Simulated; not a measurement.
Tc3+, configuration [Kr] 4d4.

Calculated with a radial shooting solver on a logarithmic mesh with Libxc functionals: Dirac Kohn-Sham, revPBE, spin-unpolarised, spherical densities, finite nucleus; open shells fill j = l - 1/2 first; Fermi nuclear charge, rms radius 4.4112 fm.

Energy parts (hartree):
| part | energy |
|---|---|
| total | -4284.55140 |
| kinetic | 4450.65274 |
| electron-nucleus | -10308.71414 |
| Hartree | 1701.35481 |
| exchange-correlation | -127.84480 |

Orbitals (lengths in bohr, moments of r in powers of bohr; r(90%) holds 90 % of the orbital's charge):
| orbital | occ. | eigenvalue (hartree) | r(90%) | small-component weight |
|---|---|---|---|---|
| 1s1/2 | 2 | -767.6652 | 0.0614 | 2.46e-02 |
| 2s1/2 | 2 | -110.4702 | 0.231 | 5.07e-03 |
| 2p1/2 | 2 | -101.9440 | 0.208 | 5.08e-03 |
| 2p3/2 | 4 | -97.59874 | 0.214 | 4.91e-03 |
| 3s1/2 | 2 | -20.17496 | 0.613 | 1.37e-03 |
| 3p1/2 | 2 | -16.89941 | 0.618 | 1.31e-03 |
| 3p3/2 | 4 | -16.17255 | 0.633 | 1.27e-03 |
| 3d3/2 | 4 | -10.38379 | 0.633 | 1.15e-03 |
| 3d5/2 | 6 | -10.24404 | 0.638 | 1.14e-03 |
| 4s1/2 | 2 | -3.80077 | 1.53 | 3.22e-04 |
| 4p1/2 | 2 | -2.83803 | 1.68 | 2.75e-04 |
| 4p3/2 | 4 | -2.72774 | 1.72 | 2.64e-04 |
| 4d3/2 | 4 | -1.29315 | 2.34 | 1.62e-04 |
| 4d5/2 | 0 | -1.28042 | 2.35 | 1.60e-04 |
| 5s1/2 | 0 | -1.01305 | 3.77 | 6.47e-05 |
| 5p1/2 | 0 | -0.79314 | 4.33 | 5.03e-05 |
| 5p3/2 | 0 | -0.77741 | 4.41 | 4.89e-05 |

The highest occupied level is 4d3/2 at -35.189 eV. Summed over all electrons, <r^2> = 26.12 bohr^2, which gives a Langevin (diamagnetic) susceptibility term of -20.7 x 10^-6 cm^3/mol. The electron density at the nucleus is 1.002e+05 e/bohr^3. For comparison, the ionisation energy in NIST's Atomic Spectra Database is 41 eV (theoretical). In exact Kohn-Sham theory the highest level is minus the ionisation energy, but local and semilocal functionals leave it too shallow, through self-interaction and a potential that decays too fast; potentials with the right tail come closer. The density falls to 0.001 e/bohr^3 at r = 3.26 bohr.

Beside tabulated values, note that spin-unpolarised runs miss the spin-polarisation part of the exchange energy of open shells.

Cost: the run behind this took 0.1 s of wall time on one thread (processor not recorded).
